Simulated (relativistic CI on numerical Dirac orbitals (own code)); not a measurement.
## Rg75+: sensitivity of the levels to the model

Base calculation: Dirac-Coulomb-Breit CI, orbitals from a KLI potential per configuration, model QED, unscaled Slater integrals.

Configurations in the expansion (outside the closed core [Ar] 3d10): 4s²4p⁶, 4s²4p⁵4d, 4s²4p⁵4f, 4s4p⁶4d, 4s4p⁶4f, 4s²4p⁵5s, 4p⁶4d², 4p⁵4d³, 4p⁵4d²4f, 4p⁵4d²5s, 4p⁶4f², 4p⁵4d4f², 4p⁵4f³, 4p⁵4f²5s. Double excitations out of closed p, d and f shells are left out; levels of such configurations are missing from the list, as are those of other unlisted configurations, and high levels can miss mixing partners.

Variants: (1) P86 correlation estimate; (2) only the first 3 configurations. Shifts of the energy above 4s²4p⁶ ¹S0, in eV, for the lowest level and the first level of each name with at least 55 % of one term (blank where a level changes its place among those of its configuration and J or its character, or is not in the variant):

| Level | Base | Δ(1) | Δ(2) |
| --- | --- | --- | --- |
| 4s²4p⁶ ¹S0 | 0.00 | 0.00 | 0.00 |
| 4s²4p⁵4d ³P°0 | 287.52 | +0.23 | -0.04 |
| 4s²4p⁵4d ³P°1 | 298.78 | +0.23 | -0.04 |
| 4s²4p⁵4d ³F°4 | 452.26 | +0.24 | +0.23 |
| 4s²4p⁵4d ³D°3 | 466.13 | +0.23 | -0.02 |
| 4s²4p⁵4d ¹P°1 | 497.70 | +0.23 | -0.02 |
| 4s²4p⁵4f ³D1 | 796.47 | +2.18 | +0.96 |
| 4s²4p⁵4f ³G5 | 852.18 | +2.18 | -0.01 |
| 4s²4p⁵4f ³F4 | 864.35 | +2.18 | -0.01 |
| 4s²4p⁵4f ¹D2 | 864.77 | +2.18 | +0.24 |
| 4s²4p⁵4d ³F°2 | 1177.80 | +0.24 | +0.45 |
| 4s4p⁶4d ³D1 | 1418.29 | +0.25 |  |
| 4s4p⁶4d ³D2 | 1424.98 | +0.25 |  |
| 4s4p⁶4d ³D3 | 1573.97 | +0.27 |  |
| 4s4p⁶4d ¹D2 | 1588.67 | +0.25 |  |
| 4s²4p⁵4f ³G3 | 1684.95 | +2.18 | -0.06 |
| 4s²4p⁵5s ³P°2 | 1900.45 | +1.71 |  |
| 4s²4p⁵5s ¹P°1 | 1904.59 | +1.71 |  |
| 4s4p⁶4f ³F°2 | 1924.63 | +2.19 |  |
| 4s4p⁶4f ³F°3 | 1928.31 | +2.19 |  |
| 4s4p⁶4f ³F°4 | 1974.76 | +2.19 |  |
| 4s4p⁶4f ¹F°3 | 1982.06 | +2.19 |  |

At this charge energies of transitions that change n are usually good to better than 1 %, and those within a shell (Δn = 0) to a few per cent.

Ionisation energy from the two ground configurations alone: base 6142.97 eV; P86 correlation estimate 6145.1 eV.

LS names give the leading component of a level, which can be under half, so a name can repeat, a term be missing and a line seem to break the LS rules.

Cost: 3 timed runs behind this took 0.15 to 1.3 s of wall time each, on one thread of Intel Xeon Platinum 8375C (Ice Lake). The hosts were shared with other jobs, which can slow a run.
